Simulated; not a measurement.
Reactions of `S=C[CH2][GeH3]`.

Gas-phase electronic energies from the program, PBE0-D4/def2-TZVP geometries. CCSD(T)/CBS is the MP2 limit (def2-TZVPP, def2-QZVPP) plus CCSD(T) − MP2 in def2-TZVPP, frozen cores. This one scheme is used for every species. Functionals use def2-TZVPP. For Br, Ge outer-core shells are correlated without core-valence functions, which leaves a few kJ/mol of doubt a bond. Scalar relativity is left out up to krypton. Each species was taken in one conformer, which may not be the lowest.

```csv
reaction,CCSD(T)/CBS(def2) (kJ/mol)
`S=C[CH2][GeH3]` + `C1=CC1` → `[GeH3][C]1=CC1` + `CC=S`,-15
`S=C[CH2][GeH3]` + `BNC` → `B[N](C)[GeH3]` + `CC=S`,-5
`S=C[CH2][GeH3]` + `OCS` → `OC[S][GeH3]` + `CC=S`,-55
`S=C[CH2][GeH3]` + `[SiH3]S` → `[SiH3]SCC=S` + GeH₄,42
`S=C[CH2][GeH3]` + `[AlH2][SiH3]` → `[SiH3][AlH][GeH3]` + `CC=S`,-39
`S=C[CH2][GeH3]` + `F[SiH]1CN1` → `F[SiH]1C[N]1[GeH3]` + `CC=S`,?
`S=C[CH2][GeH3]` + `C=CBr` → `C=[C]([GeH3])Br` + `CC=S`,0
`S=C[CH2][GeH3]` + H₂O → `O[CH2][GeH3]` + `C=S`,107
`S=C[CH2][GeH3]` + `OCS` → `S=COCS` + `[CH3][GeH3]`,?
`S=C[CH2][GeH3]` + `CN[SiH2][AlH2]` → `[AlH2][SiH2][GeH3]` + `CNCC=S`,?
```

Problem. Fill in the missing values. (An estimate is asked.)

Solution. The program gave: `S=C[CH2][GeH3]` + `F[SiH]1CN1` → `F[SiH]1C[N]1[GeH3]` + `CC=S`: -30.5 kJ/mol; `S=C[CH2][GeH3]` + `OCS` → `S=COCS` + `[CH3][GeH3]`: -5.8 kJ/mol; `S=C[CH2][GeH3]` + `CN[SiH2][AlH2]` → `[AlH2][SiH2][GeH3]` + `CNCC=S`: +60.3 kJ/mol.

Largest T1 diagnostic: 0.016, for `C=S`.

Wall times of runs on species here (3 to 12 atoms): PBE0-D4/def2-TZVPP single point (25 runs), 0.2 to 13 s each on 2 to 4 threads; PBE0-D4/def2-TZVP vibrational analysis (18 runs), 0.8 s to 7.1 min each on 2 to 4 threads, plus one NVIDIA H100 GPU for one of the runs. They ran on various AMD EPYC, Arm Neoverse and Intel Xeon processors (where recorded). Some hosts and some GPUs were shared, so the times are rough. The program was a development build.
